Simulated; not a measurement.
All-electron atom: Cm2+ in [Rn] 5f8.

Calculated with a radial shooting solver on a logarithmic mesh with Libxc functionals: non-relativistic Kohn-Sham, PBEsol, spin-polarised, spherical densities, point nucleus; open shells are filled with parallel spins first (spin-orbit coupling, left out, can overturn this in heavy ions); relativity is left out, which matters for an element this heavy.

Energy parts (eV):
part                       energy
total                  -772569.77
kinetic                 772407.75
electron-nucleus      -1832144.69
Hartree                 299722.74
exchange-correlation    -12555.57

Orbitals (lengths in bohr, moments of r in powers of bohr; r(max) is where P^2 peaks):
\begin{tabular}{lrrrrr}
orbital & occ. & eigenvalue (eV) & <r^4> & r(max) & <1/r> \\ \hline
1s up & 1 & -109727.5 & 2.762e-07 & 0.01046 & 95.42 \\
1s down & 1 & -109727.5 & 2.762e-07 & 0.01046 & 95.42 \\
2s up & 1 & -19204.10 & 0.00004292 & 0.05652 & 22.67 \\
2s down & 1 & -19204.01 & 0.00004291 & 0.05652 & 22.67 \\
2p up & 3 & -18609.17 & 0.00002653 & 0.04371 & 22.72 \\
2p down & 3 & -18609.12 & 0.00002652 & 0.04371 & 22.72 \\
3s up & 1 & -4913.110 & 0.001362 & 0.1524 & 8.960 \\
3s down & 1 & -4912.150 & 0.001362 & 0.1524 & 8.960 \\
3p up & 3 & -4619.015 & 0.001176 & 0.1426 & 8.928 \\
3p down & 3 & -4618.129 & 0.001176 & 0.1426 & 8.929 \\
3d up & 5 & -4068.985 & 0.0007435 & 0.1109 & 8.885 \\
3d down & 5 & -4068.324 & 0.0007433 & 0.1109 & 8.886 \\
4s up & 1 & -1272.052 & 0.02556 & 0.3305 & 4.091 \\
4s down & 1 & -1271.631 & 0.02553 & 0.3305 & 4.092 \\
4p up & 3 & -1134.239 & 0.02604 & 0.3267 & 4.018 \\
4p down & 3 & -1133.794 & 0.02600 & 0.3268 & 4.019 \\
4d up & 5 & -876.5865 & 0.02644 & 0.3135 & 3.875 \\
4d down & 5 & -876.0666 & 0.02639 & 0.3135 & 3.875 \\
4f up & 7 & -517.8659 & 0.02537 & 0.2635 & 3.655 \\
4f down & 7 & -517.0866 & 0.02528 & 0.2636 & 3.655 \\
5s up & 1 & -285.9489 & 0.4333 & 0.6722 & 1.924 \\
5s down & 1 & -282.7022 & 0.4299 & 0.6711 & 1.929 \\
5p up & 3 & -231.1924 & 0.5185 & 0.6905 & 1.834 \\
5p down & 3 & -227.8047 & 0.5145 & 0.6892 & 1.840 \\
5d up & 5 & -134.7350 & 0.8249 & 0.7357 & 1.634 \\
5d down & 5 & -131.0850 & 0.8221 & 0.7337 & 1.640 \\
5f up & 7 & -24.1278 & 5.052 & 0.8843 & 1.155 \\
5f down & 1 & -20.6171 & 6.163 & 0.8827 & 1.136 \\
6s up & 1 & -49.9995 & 11.54 & 1.445 & 0.8093 \\
6s down & 1 & -47.6105 & 12.39 & 1.460 & 0.7935 \\
6p up & 3 & -34.9195 & 19.29 & 1.584 & 0.7143 \\
6p down & 3 & -33.0435 & 21.20 & 1.608 & 0.6960 \\
\end{tabular}

The highest occupied level is 5f down at -20.617 eV. The electron density at the nucleus is 6.392e+05 e/bohr^3.

The run behind this took 0.29 s on one thread (processor not recorded).
